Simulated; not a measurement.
The numbers below are computed, except where a source is named.
The americium ion Am72+, 23 electrons, occupied as [Ar] 3d5. Level of theory: Dirac Kohn-Sham, BLYP, spin-unpolarised, spherical densities, finite nucleus; open shells fill j = l - 1/2 first; Fermi nuclear charge, rms radius 5.9048 fm (a radial shooting solver on a logarithmic mesh with Libxc functionals).

Spin-orbit splittings of the eigenvalues, e(l+1/2) - e(l-1/2), with zeta = 2 splitting/(2l+1) and mean radii in bohr:

shell,occ.,splitting (eV),zeta (eV),<r> j=l-1/2,<r> j=l+1/2
2p,6,4540,3027,0.04311,0.05360
3p,6,1159,772.5,0.1259,0.1426
3d,5,241.1,96.44,0.1217,0.1266
4p,0,429.1,286.0,0.2548,0.2788

The run behind this took 0.08 s of wall time on one thread (processor not recorded).
